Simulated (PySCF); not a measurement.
A geometry optimisation, step by step.

Compound: C3H6O2Si.
SMILES with atom numbers: `[O:1]=[C:2]1[O:3][CH2:4][CH2:5][SiH2:6]1` (hydrogens: H7, H8 on C4; H9, H10 on C5; H11, H12 on Si6)

Computed by this run: PySCF, PBE0-D3(BJ)/def2-SVP geometry optimisation, gas phase; density fitting, grid level 1; the optimiser is geomeTRIC in internal coordinates, started from a GFN2-xTB structure with every atom displaced at random (about 0.01 Å). 11 of its 12 geometries are shown. The frame can shift and turn from step to step; on so coarse a grid that alone can change the energy by a few meV, and forces under 0.02 eV/Å are noise.

Step 0: E = -15161.0711 eV, largest atomic force 1.691 eV/Å
```
atom  x, y, z in Å  |  force x, y, z in eV/Å
O1      1.478    2.337    0.182   -0.425  -0.046  -0.035
C2      0.766    1.376    0.063    0.608   0.663   0.067
O3     -0.589    1.475    0.023    1.323   0.570   0.282
C4     -1.249    0.274   -0.209   -1.637  -0.393  -0.165
C5     -0.499   -0.978    0.212    0.702   0.510   1.143
Si6     1.320   -0.460   -0.028   -1.255  -0.136   0.354
H7     -1.498    0.223   -1.278   -0.055  -0.059  -0.241
H8     -2.210    0.378    0.333    0.104  -0.209  -0.186
H9     -0.696   -1.182    1.292    0.240   0.041  -0.417
H10    -0.832   -1.834   -0.340   -0.298  -0.762  -0.523
H11     2.199   -0.834    1.082    0.367  -0.067   0.249
H12     1.849   -0.804   -1.342    0.326  -0.112  -0.528
```

Step 1: E = -15161.1367 eV, largest atomic force 0.744 eV/Å
```
atom  x, y, z in Å  |  force x, y, z in eV/Å
O1      1.104    2.563   -0.133    0.443   0.598   0.005
C2      0.601    1.491   -0.037   -0.435  -0.530  -0.061
O3     -0.635    1.345    0.509   -0.431  -0.104  -0.054
C4     -1.306    0.112    0.216    0.414   0.204  -0.011
C5     -0.323   -1.057    0.258    0.030  -0.254  -0.370
Si6     1.243   -0.281   -0.459    0.262  -0.202   0.399
H7     -1.763    0.193   -0.787   -0.045  -0.007   0.066
H8     -2.107    0.004    0.951   -0.156   0.091   0.136
H9     -0.103   -1.365    1.293   -0.058   0.053   0.001
H10    -0.723   -1.934   -0.278    0.063   0.101   0.085
H11     2.436   -0.588    0.382    0.057   0.036  -0.069
H12     1.577   -0.504   -1.888   -0.143   0.013  -0.126
```

Step 2: E = -15161.1610 eV, largest atomic force 0.244 eV/Å
```
atom  x, y, z in Å  |  force x, y, z in eV/Å
O1      1.123    2.561   -0.123   -0.019   0.017   0.075
C2      0.595    1.493   -0.036   -0.066  -0.154  -0.020
O3     -0.652    1.351    0.494    0.000   0.048  -0.143
C4     -1.303    0.111    0.214    0.069   0.107   0.034
C5     -0.320   -1.063    0.251    0.013  -0.018  -0.094
Si6     1.251   -0.287   -0.444    0.160  -0.035   0.181
H7     -1.770    0.186   -0.783   -0.053  -0.027   0.009
H8     -2.109    0.018    0.956    0.013  -0.012   0.004
H9     -0.112   -1.367    1.289   -0.036   0.000   0.030
H10    -0.717   -1.938   -0.284    0.011   0.027   0.010
H11     2.459   -0.580    0.379    0.015   0.020  -0.053
H12     1.557   -0.507   -1.885   -0.107   0.027  -0.033
```

Step 3: E = -15161.1717 eV, largest atomic force 0.349 eV/Å
```
atom  x, y, z in Å  |  force x, y, z in eV/Å
O1      1.127    2.555   -0.094    0.036  -0.207  -0.018
C2      0.597    1.483   -0.033    0.028   0.333   0.101
O3     -0.664    1.363    0.463    0.101  -0.160  -0.170
C4     -1.301    0.115    0.207   -0.140   0.005   0.034
C5     -0.315   -1.062    0.252    0.010   0.113   0.118
Si6     1.264   -0.295   -0.431    0.002   0.042   0.011
H7     -1.781    0.169   -0.786   -0.025  -0.013  -0.013
H8     -2.105    0.032    0.955    0.069  -0.068  -0.032
H9     -0.124   -1.360    1.295   -0.022  -0.023   0.013
H10    -0.713   -1.935   -0.281   -0.005  -0.044  -0.038
H11     2.491   -0.578    0.364   -0.004  -0.008  -0.026
H12     1.524   -0.507   -1.885   -0.050   0.031   0.018
```

Step 4: E = -15161.1797 eV, largest atomic force 0.310 eV/Å
```
atom  x, y, z in Å  |  force x, y, z in eV/Å
O1      1.167    2.543   -0.065   -0.238  -0.191   0.056
C2      0.606    1.484   -0.022    0.202   0.092   0.014
O3     -0.675    1.368    0.419    0.135   0.147  -0.083
C4     -1.303    0.113    0.194   -0.147  -0.085  -0.025
C5     -0.312   -1.059    0.261    0.027   0.094   0.205
Si6     1.269   -0.294   -0.416   -0.083   0.071  -0.107
H7     -1.794    0.136   -0.795    0.021   0.024  -0.007
H8     -2.103    0.033    0.947    0.069  -0.022  -0.011
H9     -0.137   -1.350    1.311   -0.013  -0.016  -0.018
H10    -0.705   -1.934   -0.269    0.008  -0.078  -0.048
H11     2.517   -0.572    0.343    0.003  -0.046  -0.001
H12     1.472   -0.489   -1.881    0.018   0.010   0.025
```

Step 6: E = -15161.1874 eV, largest atomic force 0.049 eV/Å
```
atom  x, y, z in Å  |  force x, y, z in eV/Å
O1      1.168    2.544   -0.015    0.023   0.031   0.009
C2      0.613    1.485   -0.010   -0.001  -0.008  -0.012
O3     -0.685    1.376    0.373   -0.025   0.008   0.013
C4     -1.306    0.109    0.179    0.011  -0.048  -0.003
C5     -0.305   -1.051    0.283   -0.024  -0.009  -0.037
Si6     1.266   -0.289   -0.421   -0.007   0.003   0.022
H7     -1.793    0.106   -0.812    0.005   0.005   0.001
H8     -2.100    0.038    0.936   -0.012   0.009   0.004
H9     -0.135   -1.327    1.336    0.011   0.020   0.004
H10    -0.682   -1.943   -0.239    0.009   0.002   0.017
H11     2.525   -0.599    0.309    0.007  -0.011  -0.013
H12     1.436   -0.470   -1.891    0.004  -0.003  -0.004
```

Step 7: E = -15161.1878 eV, largest atomic force 0.047 eV/Å
```
atom  x, y, z in Å  |  force x, y, z in eV/Å
O1      1.167    2.546   -0.002    0.020   0.021   0.004
C2      0.612    1.487   -0.006   -0.011  -0.010  -0.007
O3     -0.689    1.376    0.365   -0.017   0.000   0.014
C4     -1.307    0.106    0.176    0.016  -0.020   0.001
C5     -0.303   -1.050    0.286   -0.019  -0.013  -0.041
Si6     1.266   -0.287   -0.422    0.002   0.001   0.022
H7     -1.792    0.099   -0.816    0.002   0.003  -0.001
H8     -2.101    0.038    0.932   -0.012   0.003  -0.001
H9     -0.132   -1.319    1.341    0.011   0.018   0.005
H10    -0.676   -1.946   -0.232    0.002   0.002   0.017
H11     2.528   -0.603    0.299    0.004  -0.003  -0.009
H12     1.429   -0.466   -1.893    0.001   0.000  -0.004
```

Step 8: E = -15161.1882 eV, largest atomic force 0.027 eV/Å
```
atom  x, y, z in Å  |  force x, y, z in eV/Å
O1      1.163    2.548    0.018    0.004  -0.001  -0.001
C2      0.609    1.489    0.000   -0.015  -0.006   0.000
O3     -0.696    1.374    0.360    0.001  -0.008   0.011
C4     -1.308    0.100    0.171    0.009   0.019   0.005
C5     -0.300   -1.050    0.288   -0.002  -0.011  -0.024
Si6     1.265   -0.283   -0.424    0.010  -0.003   0.007
H7     -1.790    0.089   -0.822    0.002   0.001  -0.004
H8     -2.105    0.033    0.925   -0.006  -0.008  -0.007
H9     -0.124   -1.307    1.345    0.006   0.010   0.004
H10    -0.667   -1.952   -0.221   -0.006  -0.003   0.012
H11     2.532   -0.604    0.285    0.000   0.005  -0.001
H12     1.421   -0.457   -1.897   -0.005   0.005  -0.002
```

Step 9: E = -15161.1884 eV, largest atomic force 0.036 eV/Å
```
atom  x, y, z in Å  |  force x, y, z in eV/Å
O1      1.158    2.550    0.032   -0.006  -0.012  -0.003
C2      0.605    1.490    0.006   -0.012  -0.001   0.003
O3     -0.701    1.371    0.361    0.010  -0.012   0.008
C4     -1.309    0.095    0.168    0.000   0.036   0.004
C5     -0.296   -1.051    0.288    0.010  -0.006  -0.005
Si6     1.265   -0.278   -0.426    0.013  -0.006  -0.005
H7     -1.786    0.084   -0.828    0.002  -0.001  -0.005
H8     -2.109    0.025    0.918   -0.001  -0.011  -0.009
H9     -0.116   -1.299    1.347    0.001   0.003   0.002
H10    -0.660   -1.958   -0.214   -0.008  -0.006   0.006
H11     2.536   -0.601    0.275   -0.003   0.007   0.004
H12     1.415   -0.449   -1.900   -0.008   0.008   0.000
```

Step 10: E = -15161.1886 eV, largest atomic force 0.039 eV/Å
```
atom  x, y, z in Å  |  force x, y, z in eV/Å
O1      1.147    2.552    0.052   -0.014  -0.017  -0.002
C2      0.597    1.491    0.016   -0.001   0.007   0.002
O3     -0.709    1.364    0.368    0.011  -0.012   0.004
C4     -1.309    0.087    0.163   -0.009   0.038   0.000
C5     -0.290   -1.052    0.288    0.020   0.002   0.017
Si6     1.265   -0.271   -0.430    0.011  -0.008  -0.015
H7     -1.777    0.078   -0.837    0.003  -0.002  -0.004
H8     -2.116    0.009    0.905    0.004  -0.010  -0.006
H9     -0.105   -1.289    1.349   -0.005  -0.005  -0.001
H10    -0.651   -1.966   -0.204   -0.006  -0.007  -0.003
H11     2.542   -0.591    0.262   -0.004   0.006   0.008
H12     1.408   -0.432   -1.906   -0.009   0.009   0.002
```

Step 11: E = -15161.1887 eV, largest atomic force 0.026 eV/Å
```
atom  x, y, z in Å  |  force x, y, z in eV/Å
O1      1.138    2.554    0.063   -0.011  -0.011   0.000
C2      0.591    1.492    0.023    0.006   0.009  -0.001
O3     -0.714    1.359    0.377    0.004  -0.007   0.003
C4     -1.308    0.082    0.161   -0.009   0.019  -0.003
C5     -0.286   -1.054    0.287    0.015   0.004   0.021
Si6     1.265   -0.266   -0.432    0.005  -0.005  -0.012
H7     -1.769    0.076   -0.843    0.002  -0.002  -0.002
H8     -2.121   -0.004    0.896    0.004  -0.004  -0.002
H9     -0.099   -1.286    1.349   -0.006  -0.007  -0.003
H10    -0.645   -1.972   -0.201   -0.001  -0.003  -0.007
H11     2.545   -0.582    0.256   -0.003   0.003   0.006
H12     1.404   -0.419   -1.909   -0.006   0.005   0.001
```

Task: Summarise the path.

Result: The energy falls by 11.34 kJ/mol from step 0 to step 11; nine tenths of that is first reached at step 4. It falls at every step. The largest force goes from 1.691 to 0.026 eV/Å. Among the bonds O3–C4 changes most, from 1.390 to 1.426 Å; the atoms move by 0.072 Å rms after alignment.

The cost below is that of the whole optimisation. The run took 68 s on Arm Neoverse V1, one thread, no GPU, on a shared host, and the process peaked at 0.51 GiB of memory.
